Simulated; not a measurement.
Species: Cf15+. Configuration: [Hg] 5f3. Method: Dirac Kohn-Sham, BLYP, spin-unpolarised, spherical densities, finite nucleus; open shells fill j = l - 1/2 first; Fermi nuclear charge, rms radius 5.84 fm (estimated from 0.836 A^(1/3) + 0.57 fm); computed with a radial shooting solver on a logarithmic mesh with Libxc functionals.

Normalised radial functions P(r) = r R(r) (large component), r in bohr:

r           5p1/2    5p3/2    5d3/2
0.001373   0.0517   0.0072   0.0002
0.002097   0.0760   0.0153   0.0006
0.003205   0.1134   0.0319   0.0015
0.004858   0.1694   0.0637   0.0037
0.007423   0.2524   0.1232   0.0100
0.01134    0.3588   0.2209   0.0266
0.01733    0.4549   0.3504   0.0681
0.02628    0.4448   0.4459   0.1590
0.04015    0.1790   0.3532   0.3282
0.06135   -0.3534  -0.0805   0.5277
0.09375   -0.6430  -0.5812   0.5117
0.1421     0.0217  -0.3092  -0.0276
0.2172     0.9128   0.7085  -0.7466
0.3318     0.0440   0.4780  -0.3849
0.5071    -1.4625  -1.1158   0.9669
0.7748    -1.1172  -1.3006   1.3136
1.175     -0.2403  -0.3921   0.5363
1.795     -0.0109  -0.0270   0.0609
2.743     -0.0001  -0.0002   0.0011

5p1/2: eigenvalue -602.50 eV, 3 radial nodes at r = 0.0470, 0.141, 0.335 bohr, <r> = 0.602 bohr, 90 % of the charge inside 0.852 bohr. 5p3/2: eigenvalue -515.05 eV, 3 radial nodes at r = 0.0577, 0.162, 0.379 bohr, <r> = 0.675 bohr, 90 % of the charge inside 0.955 bohr. 5d3/2: eigenvalue -403.98 eV, 2 radial nodes at r = 0.140, 0.377 bohr, <r> = 0.727 bohr, 90 % of the charge inside 1.04 bohr.

The run behind this took 0.18 s (wall time) on one thread (processor not recorded).
